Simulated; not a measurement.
Bh IX, 99 electrons, occupied as [Xe] 4f14 5d10 5f13 6s1.75 6p6 7s0.25 (fractional occupations, a model configuration). Calculated with a radial shooting solver on a logarithmic mesh with Libxc functionals: Dirac Kohn-Sham, PBE, spin-unpolarised, spherical densities, finite nucleus; open shells fill j = l - 1/2 first; Fermi nuclear charge, rms radius 5.97 fm (estimated from 0.836 A^(1/3) + 0.57 fm).

Normalised radial functions P(r) = r R(r) (large component), r in bohr:

| r | 6p3/2 | 6d5/2 |
|---|---|---|
| 0.0004698 | 0.0007 | 0.0000 |
| 0.0006368 | 0.0012 | 0.0000 |
| 0.0008561 | 0.0020 | 0.0000 |
| 0.00116 | 0.0034 | 0.0000 |
| 0.001572 | 0.0059 | 0.0000 |
| 0.002114 | 0.0098 | 0.0001 |
| 0.002865 | 0.0164 | 0.0003 |
| 0.003883 | 0.0272 | 0.0006 |
| 0.005221 | 0.0434 | 0.0014 |
| 0.007075 | 0.0683 | 0.0032 |
| 0.009589 | 0.1033 | 0.0070 |
| 0.01289 | 0.1461 | 0.0147 |
| 0.01747 | 0.1920 | 0.0303 |
| 0.02349 | 0.2208 | 0.0579 |
| 0.03184 | 0.2025 | 0.1041 |
| 0.04315 | 0.1009 | 0.1675 |
| 0.05801 | -0.0792 | 0.2275 |
| 0.07862 | -0.2628 | 0.2388 |
| 0.1066 | -0.2696 | 0.1338 |
| 0.1433 | 0.0004 | -0.0905 |
| 0.1942 | 0.3567 | -0.3077 |
| 0.2631 | 0.3204 | -0.2610 |
| 0.3538 | -0.2044 | 0.1065 |
| 0.4794 | -0.5948 | 0.4691 |
| 0.6498 | -0.1778 | 0.3439 |
| 0.8736 | 0.6558 | -0.2400 |
| 1.184 | 1.0762 | -0.8152 |
| 1.605 | 0.8018 | -0.9190 |
| 2.157 | 0.3309 | -0.5933 |
| 2.924 | 0.0663 | -0.2094 |
| 3.963 | 0.0053 | -0.0343 |
| 5.327 | 0.0001 | -0.0023 |

6p3/2: eigenvalue -140.39 eV, 4 radial nodes at r = 0.0515, 0.143, 0.320, 0.693 bohr, <r> = 1.29 bohr, 90 % of the charge inside 1.82 bohr. 6d5/2 (empty): eigenvalue -96.089 eV, 3 radial nodes at r = 0.129, 0.329, 0.784 bohr, <r> = 1.59 bohr, 90 % of the charge inside 2.26 bohr.

Run time: the calculation behind this took 0.23 s of wall time on one thread (processor not recorded).
